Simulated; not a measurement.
Spin states of LaCl2 ([Cl][La][Cl]). Each multiplicity (2, 4) was relaxed separately from this start (or a copy with other small noise):

```xyz
3

La     0.6413    -0.0626     0.7445
Cl     1.1780     0.3659    -1.5994
Cl    -1.8193    -0.3033     0.8549
```

Charge 0. Energies are electronic, without zero-point terms. Only these multiplicities were tried. The multiplicity alone is fixed; the spatial state is the one that the search reached.

Problem. Which multiplicity is lowest with PBE/def2-TZVP with def2 ECPs (unrestricted), and by how much?

Solution. Doublet < quartet. The doublet lies lowest; the quartet follows 103.5 kcal/mol above it.

```tsv
state	ΔE (kcal/mol)	<S²>	point group	bonding	Hessian
doublet	0.0	0.75	C2v	same bonds, bent, 113°	minimum
quartet	103.5	3.75	D∞h	same bonds, linear	very flat minimum (lowest mode 15 cm⁻¹)
```

- doublet: distances La1–Cl2 2.581 Å, La1–Cl3 2.581 Å; angles at La1 113°.
- quartet: distances La1–Cl2 2.842 Å, La1–Cl3 2.842 Å; angles at La1 180°.

Spin–orbit coupling is left out, which matters for heavy atoms.
